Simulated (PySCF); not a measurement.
Someone meant to run HF/6-31G, IEF-PCM(water) in PySCF on GeSe (SMILES [Ge]=[Se]), singlet, geometry from GFN2-xTB.

Here is a job for PySCF.
```python
from pyscf import gto, scf, solvent

mol = gto.Mole()
mol.atom = '''
    Ge   -0.00000000   -0.00000000   -1.10899717
    Se    0.00000000    0.00000000    1.04376205
'''
mol.basis = '6-31g'
mol.verbose = 4
mol.build()

mf = scf.RHF(mol)
mf.PCM()
mf.kernel()
```

The log (banner, timings and long lists left out):

```
PySCF version 2.14.0

[INPUT] verbose = 4
[INPUT] num. atoms = 2
[INPUT] num. electrons = 66
[INPUT] charge = 0
[INPUT] spin (= nelec alpha-beta = 2S) = 0
[INPUT] symmetry False subgroup None
[INPUT] Mole.unit = angstrom
[INPUT] Symbol           X                Y                Z      unit          X                Y                Z       unit  Magmom
[INPUT]  1 Ge     0.000000000000   0.000000000000  -1.108997170000 AA    0.000000000000   0.000000000000  -2.095700924218 Bohr   0.0
[INPUT]  2 Se     0.000000000000   0.000000000000   1.043762050000 AA    0.000000000000   0.000000000000   1.972424413715 Bohr   0.0

nuclear repulsion = 267.445053832337
number of shells = 22
number of NR pGTOs = 180
number of NR cGTOs = 54
basis = 6-31g
ecp = {}

******** <class 'pyscf.scf.hf.RHF'> ********
method = RHF
initial guess = minao
damping factor = 0
level_shift factor = 0
DIIS = <class 'pyscf.scf.diis.CDIIS'>
diis_start_cycle = 1
diis_space = 8
diis_damp = 0
SCF conv_tol = 1e-09
SCF conv_tol_grad = None
SCF max_cycles = 50
direct_scf = True
direct_scf_tol = 1e-13
Set gradient conv threshold to 3.16228e-05
Initial guess from minao.
init E= -4472.95680257396
  HOMO = -0.272368293599751  LUMO = -0.0399054077365349  gap/eV = 6.32564
cycle= 1 E= -4474.46387861428  delta_E= -1.51  |g|= 0.398  |ddm|= 1.76
  HOMO = -0.305105302433944  LUMO = -0.0246058601737284  gap/eV = 7.63278
cycle= 2 E= -4474.47085031164  delta_E= -0.00697  |g|= 0.431  |ddm|= 1.32
  HOMO = -0.354518272468768  LUMO = -0.00526172491632827  gap/eV = 9.50375
cycle= 3 E= -4474.53433872198  delta_E= -0.0635  |g|= 0.0291  |ddm|= 0.626
  HOMO = -0.357855763028291  LUMO = -0.000694808414200165  gap/eV = 9.71884
cycle= 4 E= -4474.53455471756  delta_E= -0.000216  |g|= 0.00926  |ddm|= 0.0482
  HOMO = -0.358615165353806  LUMO = 0.00110910263815745  gap/eV = 9.78860
cycle= 5 E= -4474.53460564959  delta_E= -5.09e-05  |g|= 0.0024  |ddm|= 0.0341
  HOMO = -0.35843749011481  LUMO = 0.000544463604276006  gap/eV = 9.76840
cycle= 6 E= -4474.53460978586  delta_E= -4.14e-06  |g|= 0.000823  |ddm|= 0.00845
  HOMO = -0.358430647902342  LUMO = 0.000431399980721478  gap/eV = 9.76513
cycle= 7 E= -4474.53461067412  delta_E= -8.88e-07  |g|= 0.000343  |ddm|= 0.00389
  HOMO = -0.358398325822138  LUMO = 0.000422709272493724  gap/eV = 9.76402
cycle= 8 E= -4474.53461081864  delta_E= -1.45e-07  |g|= 6.19e-05  |ddm|= 0.00203
  HOMO = -0.358406244625566  LUMO = 0.000432217088441085  gap/eV = 9.76449
cycle= 9 E= -4474.53461082369  delta_E= -5.05e-09  |g|= 1.27e-05  |ddm|= 0.000368
  HOMO = -0.358404447023943  LUMO = 0.000430432645373206  gap/eV = 9.76439
cycle= 10 E= -4474.53461082386  delta_E= -1.68e-10  |g|= 1.09e-06  |ddm|= 9.23e-05
  HOMO = -0.358404634282323  LUMO = 0.000430354937350182  gap/eV = 9.76440
Extra cycle  E= -4474.53461082385  delta_E= 8.19e-12  |g|= 3.81e-07  |ddm|= 5.34e-06
converged SCF energy = -4474.53461082385
```

### Question
What went wrong, and how is it mended?

### Answer
mf.PCM() returns a new object, which wasn't kept. The run ends without an error, but with the wrong result: -4474.53461 Eh against -4474.54308 Eh for the correct input (5.32 kcal/mol). Mend: mf = mf.PCM().
```diff
 mf = scf.RHF(mol)
-mf.PCM()
+mf = mf.PCM()
+mf.with_solvent.method = 'IEF-PCM'
+mf.with_solvent.eps = 78.3553
 mf.kernel()
```
